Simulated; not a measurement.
Isolated molecules relaxed with PBE0-D4/def2-TZVP; ΔE leaves out vibrations. CCSD(T)/CBS is the MP2 limit (def2-TZVPP, def2-QZVPP) plus CCSD(T) − MP2 in def2-TZVPP, frozen cores. This one scheme is used for every species. Functionals use def2-TZVPP. Elements past krypton have def2 core potentials. For Se, Te outer-core shells are correlated without core-valence functions, which leaves a few kJ/mol of doubt a bond. Scalar relativity is left out up to krypton. One conformer a species, not always the lowest.

`NB(O)[SeH]` + `CC[TeH]` → `CC([SeH])[TeH]` + `NBO`  (formal exchange of groups at the Se–B bond)

`NB(O)[SeH]`:

```xyz
8

N     0.200    0.936   -0.288
B    -0.054   -0.311    0.306
O    -0.028   -0.537    1.653
Se   -0.489   -1.920   -0.754
H     0.423    1.763    0.238
H     0.176    1.085   -1.280
H     0.182    0.235    2.183
H    -0.409   -1.250   -2.057
```

`CC[TeH]`:

Cartesian coordinates in Å:
```
C 0.430 1.066 0.248
C 0.091 -0.410 0.219
Te -1.298 -0.814 -1.382
H 0.893 1.391 -0.687
H 1.135 1.277 1.057
H -0.458 1.680 0.414
H -0.383 -0.732 1.144
H 0.974 -1.022 0.039
H -1.384 -2.437 -1.052
```

`CC([SeH])[TeH]`:

```xyz
10

C     0.844   -0.583    0.221
C    -0.151    0.263   -0.537
Se   -0.720    1.860    0.438
Te   -1.934   -0.815   -1.090
H     0.432   -0.915    1.176
H     1.123   -1.465   -0.361
H     1.751   -0.007    0.430
H     0.249    0.584   -1.500
H     0.646    2.333    0.743
H    -2.242   -1.254    0.479
```

`NBO`:

Z-matrix (Å, degrees):
```
N
B 1 1.397
H 1 1.003 2 122.7
H 1 1.006 2 122.6 3 -180.0
O 2 1.371 1 118.7 3 -180.0
H 2 1.202 1 119.9 3 -0.0
H 5 0.957 2 112.5 1 -180.0
```

**Question.** Is it downhill or uphill in electronic energy at CCSD(T)/CBS, and by how much? (Best estimate.)

**Answer.** The program gave: Uphill: ΔE = +19.2 kcal/mol.

**Question.** What do these levels give: revPBE-D4, r2SCANh-D4, CAM-B3LYP-D4, B2PLYP, PBE-QIDH, revPBE, BHLYP, RPA@PBE/def2-TZVPP, HF/def2-TZVPP, MP2/def2-TZVPP, MP2/def2-QZVPP, HF/CBS(def2)? (Best estimate.)

**Answer.** The calculation gave: revPBE-D4 19.5, r2SCANh-D4 21.4, CAM-B3LYP-D4 20.2, B2PLYP 19.9, PBE-QIDH 20.7, revPBE 20.7, BHLYP 21.9, RPA@PBE/def2-TZVPP 18.3, HF/def2-TZVPP 23.3, MP2/def2-TZVPP 18.3, MP2/def2-QZVPP 18.1, HF/CBS(def2) 23.1 kcal/mol.

Largest T1 diagnostic among the species: 0.012.

Leaving LDA and LC-ωPBE aside and taking each functional with its dispersion term where it has one, the values, not all of them listed here, spread over 3.3 kcal/mol, from BLYP-D4 to r2SCAN0-D4. The D4 term adds −1.3 kcal/mol with B3LYP and −0.7 kcal/mol with PBE0; it sums over pairs of atoms, weighted by their polarisabilities, and B3LYP, whose exchange is more repulsive, gets the larger term. From PBE to PBE0 (25 % exact exchange), in def2-TZVPP and without D4, ΔE moves by +1.2 kcal/mol.

B3LYP here is the variant with VWN-RPA as its local correlation; programs differ in this.

Wall-clock times of runs on species here (7 to 10 atoms): LC-wPBE/def2-TZVPP single point (3 runs), 1.6 to 4.2 s each; PBE-D4/def2-TZVPP single point (4 runs), 1.5 to 4.2 s each; CAM-B3LYP-D4/def2-TZVPP single point (4 runs), 2.2 to 6.5 s each; r2SCAN0-D4/def2-TZVPP single point (4 runs), 2.6 to 8 s each; PBE0-D4/def2-TZVP relaxation (4 runs), 15 to 64 s each; PBE0-D4/def2-TZVP vibrational analysis (4 runs), 62 s to 4.3 min each. They ran on 2 to 4 threads of AMD EPYC 7R43 or Intel Xeon Platinum 8581C (where recorded). Some hosts were shared, so the times are rough. The program was a development build.
